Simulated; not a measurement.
All-electron atom: Cn in [Rn] 5f14 6d10 7s2 (a chosen configuration; the ground configuration is not known).

Calculated with a radial shooting solver on a logarithmic mesh with Libxc functionals: Dirac Kohn-Sham, PBE, spin-unpolarised, spherical densities, finite nucleus; Fermi nuclear charge, rms radius 6.07 fm (estimated from 0.836 A^(1/3) + 0.57 fm).

Energy parts (eV):
part                       energy
total                 -1288622.37
kinetic                1838852.94
electron-nucleus      -3568384.44
Hartree                 460046.11
exchange-correlation    -19136.98

Orbitals (lengths in bohr, moments of r in powers of bohr; r(90%) holds 90 % of the orbital's charge):
| orbital | occ. | eigenvalue (eV) | r(90%) | <1/r> | small-component weight |
|---|---|---|---|---|---|
| 1s1/2 | 2 | -191334.8 | 0.0187 | 185.8 | 2.06e-01 |
| 2s1/2 | 2 | -38862.67 | 0.0652 | 49.81 | 5.08e-02 |
| 2p1/2 | 2 | -37902.27 | 0.0548 | 50.57 | 5.16e-02 |
| 2p3/2 | 4 | -27061.68 | 0.0728 | 28.75 | 3.89e-02 |
| 3s1/2 | 2 | -10401.66 | 0.159 | 17.44 | 1.79e-02 |
| 3p1/2 | 2 | -9921.243 | 0.151 | 17.52 | 1.80e-02 |
| 3p3/2 | 4 | -7301.993 | 0.184 | 11.72 | 1.42e-02 |
| 3d3/2 | 4 | -6537.998 | 0.163 | 11.62 | 1.41e-02 |
| 3d5/2 | 6 | -6090.332 | 0.171 | 10.76 | 1.33e-02 |
| 4s1/2 | 2 | -2962.770 | 0.329 | 7.409 | 6.96e-03 |
| 4p1/2 | 2 | -2725.714 | 0.326 | 7.347 | 6.89e-03 |
| 4p3/2 | 4 | -1980.188 | 0.387 | 5.376 | 5.44e-03 |
| 4d3/2 | 4 | -1608.947 | 0.383 | 5.208 | 5.21e-03 |
| 4d5/2 | 6 | -1488.501 | 0.399 | 4.900 | 4.91e-03 |
| 4f5/2 | 6 | -1001.313 | 0.381 | 4.686 | 4.55e-03 |
| 4f7/2 | 8 | -965.9063 | 0.388 | 4.572 | 4.43e-03 |
| 5s1/2 | 2 | -762.5407 | 0.639 | 3.418 | 2.63e-03 |
| 5p1/2 | 2 | -656.3185 | 0.654 | 3.320 | 2.53e-03 |
| 5p3/2 | 4 | -443.3722 | 0.774 | 2.556 | 1.93e-03 |
| 5d3/2 | 4 | -288.0240 | 0.833 | 2.353 | 1.69e-03 |
| 5d5/2 | 6 | -257.8738 | 0.870 | 2.226 | 1.57e-03 |
| 5f5/2 | 6 | -75.1005 | 1.06 | 1.851 | 1.14e-03 |
| 5f7/2 | 8 | -68.7861 | 1.09 | 1.802 | 1.09e-03 |
| 6s1/2 | 2 | -134.4054 | 1.31 | 1.514 | 7.76e-04 |
| 6p1/2 | 2 | -96.2685 | 1.41 | 1.402 | 6.81e-04 |
| 6p3/2 | 4 | -52.4716 | 1.76 | 1.068 | 4.49e-04 |
| 6d3/2 | 4 | -10.1537 | 2.53 | 0.7849 | 2.45e-04 |
| 6d5/2 | 6 | -6.9807 | 2.82 | 0.7155 | 2.05e-04 |
| 7s1/2 | 2 | -9.3245 | 3.63 | 0.5228 | 1.06e-04 |

The highest occupied level is 6d5/2 at -6.981 eV. The electron density at the nucleus is 3.499e+07 e/bohr^3. The density falls to 0.001 e/bohr^3 at r = 4.31 bohr. Summed over all electrons, <r^2> = 78.61 bohr^2, which gives a Langevin (diamagnetic) susceptibility term of -62.3 x 10^-6 cm^3/mol.

Cost: the calculation behind this took 0.19 s of wall time on one thread of Arm Neoverse V2. The host was shared with other jobs.
